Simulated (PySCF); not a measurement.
This PySCF input asks for the NMR shieldings of SMILES [SiH2](OC)[C@@H](C)C(F)F, C4H10F2OSi; the geometry comes from GFN2-xTB.

```python
import basis_set_exchange as bse
import numpy as np
from pyscf import gto, dft
from pyscf.prop import nmr

atoms = """
C     3.052264   -0.445431   -0.085208
O     1.678828   -0.346916   -0.316708
Si    0.629947    0.659092    0.392292
C    -1.001958    0.139274   -0.433227
C    -1.354690   -1.327623   -0.200150
C    -2.104399    1.013502    0.103161
F    -1.807740    2.334406   -0.025096
F    -3.267325    0.841124   -0.582268
H     3.457763   -1.193292   -0.766650
H     3.246160   -0.748489    0.945389
H     3.544575    0.512036   -0.264487
H     0.552022    0.429757    1.842661
H     0.958674    2.063355    0.151575
H    -0.949257    0.322135   -1.510108
H    -1.443517   -1.536582    0.864511
H    -0.576319   -1.962281   -0.613070
H    -2.299652   -1.579088   -0.679664
H    -2.324132    0.831339    1.165389
"""
names = dict.fromkeys(["C", "O", "Si", "F", "H"], "pcSseg-1")
basis = {el: gto.basis.parse(bse.get_basis(n, elements=[el], fmt="nwchem")) for el, n in names.items()}
mol = gto.M(atom=atoms, basis=basis, charge=0, verbose=0)
mf = dft.RKS(mol, xc="PBE0")
mf.grids.level = 2
mf.grids.alignment = dft.numint.BLKSIZE   # the property module wants whole blocks of grid points
mf.conv_tol = 1e-9
mf.kernel()

calc = nmr.RKS(mf)   # GIAO
C = mf.mo_coeff
Co = C[:, mf.mo_occ > 0]
resp = mf.gen_response(singlet=True, hermi=2)
def vind(x):   # induced exchange potential for any number of trial vectors
    d = np.einsum("pi,xij,qj->xpq", C, 2 * x.reshape(-1, C.shape[1], Co.shape[1]), Co, optimize=True)
    return np.einsum("xpq,pi,qj->xij", resp(d - d.transpose(0, 2, 1)), C, Co, optimize=True).ravel()
mo1, _ = nmr.rhf.solve_mo1(calc, with_cphf=vind)
sigma = calc.kernel(mo1)
for i, s in enumerate(sigma):   # ppm
    w = np.linalg.eigvalsh((s + s.T) / 2)
    print("%2d %-2s iso %8.1f  s11 %8.1f  s22 %8.1f  s33 %8.1f" % (i, mol.atom_pure_symbol(i), w.mean(), *w))
```

**Question.** What are the results?

**Answer.** 
```
 0 C  iso    132.4  s11    104.9  s22    106.4  s33    186.0
 1 O  iso    344.2  s11    297.2  s22    363.1  s33    372.3
 2 Si iso    364.4  s11    323.7  s22    339.1  s33    430.4
 3 C  iso    155.4  s11    135.6  s22    151.7  s33    179.0
 4 C  iso    175.2  s11    167.2  s22    170.5  s33    187.9
 5 C  iso     61.4  s11     36.8  s22     70.4  s33     76.9
 6 F  iso    295.7  s11    191.1  s22    324.5  s33    371.4
 7 F  iso    305.1  s11    212.6  s22    333.2  s33    369.5
 8 H  iso     27.7  s11     23.2  s22     25.4  s33     34.4
 9 H  iso     28.0  s11     23.8  s22     25.6  s33     34.6
10 H  iso     28.0  s11     23.8  s22     25.6  s33     34.6
11 H  iso     27.0  s11     24.0  s22     25.9  s33     31.2
12 H  iso     26.8  s11     22.9  s22     26.4  s33     31.0
13 H  iso     29.9  s11     27.7  s22     28.5  s33     33.6
14 H  iso     31.0  s11     27.2  s22     28.6  s33     37.1
15 H  iso     30.2  s11     24.9  s22     29.3  s33     36.4
16 H  iso     30.2  s11     24.8  s22     28.8  s33     37.1
17 H  iso     25.9  s11     24.4  s22     25.0  s33     28.4
```

These numbers come from an equivalent density-fitted implementation of the same equations, which agrees with the script to about 0.01 ppm for H and up to a few tenths of a ppm for heavy atoms, so last digits may differ.

**Question.** Turn these shieldings into chemical shifts. Referencing at the same level of theory: 13C (σ = 186.93 ppm), 29Si (σ = 349.16 ppm), 1H (σ = 31.72 ppm) against TMS; 17O (σ = 336.08 ppm) against H2O; 19F (σ = 170.95 ppm) against CFCl3.

**Answer.** Averaging equivalent atoms: C 5: 125.6; C 0: 54.5; C 3: 31.5; C 4: 11.7; O 1: -8.1; Si 2: -15.2; F 6: -124.7; F 7: -134.1; H 17: 5.77; H 12: 4.96; H 11: 4.69; H 8/9/10: 3.82; H 13: 1.80; H 14/15/16: 1.25 ppm. Unscaled 19F shifts against computed CFCl3 carry errors that often reach 10 to 50 ppm. Experimental scales use liquid or dissolved standards, which lie at an offset from isolated H2O (liquid H2O: subtract about 36 ppm).

Size and cost of the density-fitted run: 193 basis functions, 41 s wall time on 1 thread of an Arm Neoverse V1, shared host; peak memory 0.85 GiB.
